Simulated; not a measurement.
Input file:

```yaml
crystal:
  lattice:
    - [7.67918, 0.0, 0.0]
    - [3.83959, 6.650365, 0.0]
    - [0.0, 0.0, 18.418765]
  atoms:
    - { symbol: H, position: [0.1666667, 0.1666667, 0.0542925] }
    - { symbol: H, position: [0.6666667, 0.1666667, 0.0542925] }
    - { symbol: H, position: [0.1666667, 0.6666667, 0.0542925] }
    - { symbol: H, position: [0.6666667, 0.6666667, 0.0542925] }
    - { symbol: Si, position: [0.1666667, 0.1666667, 0.1357311] }
    - { symbol: Si, position: [0.6666667, 0.1666667, 0.1357311] }
    - { symbol: Si, position: [0.1666667, 0.6666667, 0.1357311] }
    - { symbol: Si, position: [0.6666667, 0.6666667, 0.1357311] }
    - { symbol: Si, position: [-0.1666667, 0.3333333, 0.178283] }
    - { symbol: Si, position: [0.3333333, 0.3333333, 0.178283] }
    - { symbol: Si, position: [-0.1666667, 0.8333333, 0.178283] }
    - { symbol: Si, position: [0.3333333, 0.8333333, 0.178283] }
    - { symbol: Si, position: [-0.1666667, 0.3333333, 0.3059386] }
    - { symbol: Si, position: [0.3333333, 0.3333333, 0.3059386] }
    - { symbol: Si, position: [-0.1666667, 0.8333333, 0.3059386] }
    - { symbol: Si, position: [0.3333333, 0.8333333, 0.3059386] }
    - { symbol: Si, position: [0.0, 0.0, 0.3484905] }
    - { symbol: Si, position: [0.5, 0.0, 0.3484905] }
    - { symbol: Si, position: [0.0, 0.5, 0.3484905] }
    - { symbol: Si, position: [0.5, 0.5, 0.3484905] }
    - { symbol: Cl, position: [0.5825645, 0.5663305, 0.5059386] }
    - { symbol: H, position: [0.7088795, 0.6147646, 0.5303702] }
basis:
  ecutwfc: 420.0
kpoints:
  mp_grid: { grid: [2, 2, 1] }
hamiltonian:
  xc: pbe
  dispersion: d3bj
  pseudopotentials: { kind: paw, paw: { folder: soft_1 } }
scf:
  occupations: { method: gaussian, width: 0.05 }
  lower_state_search: "off"
relax:
  f_tol: 0.03
  max_steps: 60
  adjacent_minimum: "off"
  constraints: [{ sites: [0, 1, 2, 3, 4, 5, 6, 7] }]
```

Command:

```bash
$ dft run input.yaml --threads 1 --pin off --max-ram 3072MiB --backend cpu --events-out ev --progress --plain --runs-dir out
```

Hardware: 1 thread of Arm Neoverse V1 (shared host).

Task: Roughly how long does this run take, and how much memory?

Result: 5 min, with a peak of 0.91 GiB, for 26 ionic steps.
